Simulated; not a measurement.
PBE exchange is replaced step by step with exact exchange (0 % is PBE, 25 % PBE0; no dispersion term), basis def2-SVP. System: Ru(C6H6)Cl2(py) (C11H11Cl2NRu). The state is a singlet with charge 0. Geometry: PBE-D4/def2-SVP, each spin state at its own.

The relaxed triplet has other bonds than the singlet, so its gap is one between isomers.

Geometry of the singlet:

```xyz
26

Ru   -1.033    0.449   -0.442
C     0.671    1.757   -0.637
C     0.318    1.307   -1.955
C    -1.041    1.431   -2.373
C    -2.022    2.066   -1.540
C    -1.633    2.523   -0.242
C    -0.279    2.414    0.210
H     1.681    1.547   -0.249
H     1.048    0.772   -2.580
H    -1.363    0.945   -3.306
H    -3.079    2.080   -1.839
H    -2.406    2.873    0.458
H    -0.005    2.719    1.231
Cl   -1.903   -1.461   -1.574
Cl   -2.539   -0.005    1.350
N     0.221   -0.943    0.516
C     0.422   -0.877    1.852
C     1.321   -1.728    2.505
C     2.027   -2.681    1.757
C     1.796   -2.755    0.376
C     0.881   -1.874   -0.211
H    -0.199   -0.144    2.388
H     1.452   -1.641    3.593
H     2.740   -3.363    2.244
H     2.309   -3.497   -0.253
H     0.616   -1.915   -1.278
```

In the def2 sets Ru takes a core potential; there is no spin–orbit coupling. The restricted singlet is unstable towards broken spin symmetry in Hartree–Fock (as tested in another run); at PBE with 5 % exact exchange/def2-SVP, PBE with 10 % exact exchange/def2-SVP, PBE with 15 % exact exchange/def2-SVP, PBE with 35 % exact exchange/def2-SVP and others this wasn't settled.

```csv
exact exchange (%),HOMO (eV),LUMO (eV),gap (eV),triplet − singlet (kJ/mol)
5,-4.94,-2.26,2.68,135.1
10,-5.19,-2.09,3.09,135.7
15,-5.43,-1.92,3.51,135.8
35,-6.40,-1.21,5.19,133.3
```

(1) Fit a straight line to the column «triplet − singlet (kJ/mol)» against the share of exact exchange and predict its value at 50 %.

Results:

(1) With x = exact exchange (%) and y = triplet − singlet (kJ/mol): mean x = 16.25, mean y = 135; Σ(x − x̄)(y − ȳ) = -38.37, Σ(x − x̄)² = 518.8; slope b = -0.07396, intercept a = ȳ − b·x̄ = 136.2. The residuals of the fitted rows reach 0.7. At x = 50 the line gives 136.2 + (-0.07396 × 50) = 132.5; the run gave 128.5, 4.0 less than the line.

Timing: 10 timed runs behind this (inputs of 26 atoms) took 3.6 to 8.5 s of wall time each (median 4.6 s), on one NVIDIA H100 GPU, with 2 threads of AMD EPYC 7R13. Launch command: `dft run in.yaml --threads 2 --pin off --events-out ev --progress --plain --max-ram 32768MiB --backend cuda --devices 0, --max-vram 18GiB`. The hosts and some GPUs were shared, so the times are rough. The program was a development build.
